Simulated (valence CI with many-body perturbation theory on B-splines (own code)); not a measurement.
Results of a calculation; reference values are marked as such.
## Sensitivity of CI+MBPT for Fl⁴³⁺

Method: configuration interaction combined with many-body perturbation theory (CI+MBPT): three valence electrons over a frozen Dirac-Fock core [Xe] 4f14, radial functions for each j: 6 s, 6 p, 5 d, 5 f, 1 g, with the one-electron correlation potential Σ1, the two-electron term Σ2, the three-electron term Σ3, Breit, model QED; selected CI, second order for the rest, scaled by the run's own slope (own B-spline code, finite nucleus).

No measured spectrum was set against this ion. As an estimate, large intervals hold to a few tenths of a per cent, small ones and those within an open d or f shell to about a per cent. The list stops below the first excitations out of the core. Only levels of the ground parity were solved; by the run's estimate the other parity begins above the list, which can be wrong where configurations are misplaced. The start configuration was taken from a lighter ion of the sequence.

The reference run has the lowest level (5d3/2^3) J=3/2 and an ionisation energy of 1663.28 eV. Its largest variational space holds 2259 state functions.

Levels are named by their leading jj configuration (3d3/2^4 stands for four electrons in 3d with j = 3/2), which in mixed levels can hold well under half, so a name can repeat and another be missing. Letters in brackets count levels of one name in rising energy.

Changed runs:
A. natural orbitals for correlation on → off; scale of Σ1 1 → 1.1
B. hole-hole ladder in Σ2 on → off
C. highest l in the core sums 6 → 7
D. size limit of the variational space 10000 → 100; second order for the rest on → off (bad on purpose)

Excitation energies of the reference run in cm⁻¹, and shifts in cm⁻¹:

```
                    Level  Reference      A      B       C      D
(5d3/2^2 5d5/2) J=5/2 [a]     342476    +88  -1193    -8.1    -89
    (5d3/2^2 5d5/2) J=3/2     356328   +135   -668    +2.4    +21
    (5d3/2^2 5d5/2) J=1/2     371695   +196    -67    +4.0   -275
    (5d3/2^2 5d5/2) J=9/2     371811   +186  -1818     -23    +15
    (5d3/2^2 5d5/2) J=7/2     372576   +190  -1171     -15    +80
(5d3/2^2 5d5/2) J=5/2 [b]     436464   +407  +1045    -1.1   +429
(5d3/2 5d5/2^2) J=7/2 [a]     709020   +307  -1470     -32   -183
    (5d3/2 5d5/2^2) J=9/2     724427   +343  -1842     -37    -87
(5d3/2 5d5/2^2) J=3/2 [a]     734292   +426   +343     -27    -79
    (5d3/2 5d5/2^2) J=1/2     742487   +460   +468     -24   -267
(5d3/2 5d5/2^2) J=5/2 [a]     742953   +406   -489     -11   -8.6
   (5d3/2 5d5/2^2) J=11/2     750216   +427  -2257     -45   -253
   Ionisation energy (eV)    1663.28  +0.23  -0.25  -0.019  -0.06
```

Run times: 5 timed runs behind this took 44 to 57 s of wall time each (median 48 s), on one thread of Arm Neoverse V2. The hosts were shared with other jobs.
